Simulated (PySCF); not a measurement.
# Two-component Hartree-Fock for Sg⁷⁸⁺ (seaborgium, charge +78)

Start: [Ar] 3d10. Calculated with PySCF 2.14 in an even-tempered Gaussian basis (15 s from 31 bohr⁻², ratio 2.8; 13 p from 41 bohr⁻², ratio 2.8; 8 d from 41 bohr⁻², ratio 2.8; 3 f from 140 bohr⁻², ratio 3): generalised Hartree-Fock with the X2C-1e Hamiltonian and a Gaussian nucleus; one run each with spin-orbit coupling (SO) switched off, then screened by Boettger's factors.

| spinor shell | electrons | ε, spin-free (eV) | ε, screened SO (eV) | weight of nominal j (screened SO) | rms radius, screened SO (bohr) |
| --- | --- | --- | --- | --- | --- |
| 1s1/2 | 2 | -171798.4 | -171606.2 | 1.000 | 0.0120 |
| 2s1/2 | 2 | -38758.5 | -38700.8 | 1.000 | 0.0490 |
| 2p1/2 | 2 | -31601.8 | -37712.1 | 1.000 | 0.0404 |
| 2p3/2 | 4 | -31601.8 | -29716.3 | 1.000 | 0.0518 |
| 3s1/2 | 2 | -14156.5 | -14140.8 | 1.000 | 0.124 |
| 3p1/2 | 2 | -12170.3 | -13702.6 | 1.000 | 0.117 |
| 3p3/2 | 4 | -12170.3 | -11677.6 | 1.000 | 0.139 |
| 3d3/2 | 4 | -10837.1 | -11062.8 | 1.000 | 0.118 |
| 3d5/2 | 6 | -10837.1 | -10686.0 | 1.000 | 0.123 |

```json
{"quantity": "E (hartree)", "spin-free": "-34227.65123", "screened SO": "-34454.21007"}
{"quantity": "M_J", "spin-free": "0", "screened SO": "0"}
{"quantity": "⟨J²⟩", "spin-free": "0.000", "screened SO": "0.000"}
{"quantity": "⟨L²⟩", "spin-free": "0.000", "screened SO": "0.349"}
{"quantity": "⟨S²⟩", "spin-free": "0.000", "screened SO": "0.349"}
```

Breit and QED terms are absent; they matter most for the inner s and p1/2 levels.

Densities and radii are taken from the X2C orbitals without a picture-change correction, which distorts them close to the nucleus.

Without spin-orbit coupling the j labels of p, d and f shells carry no meaning; the spin-free column gives the mean over the occupied spinors of each nl shell.
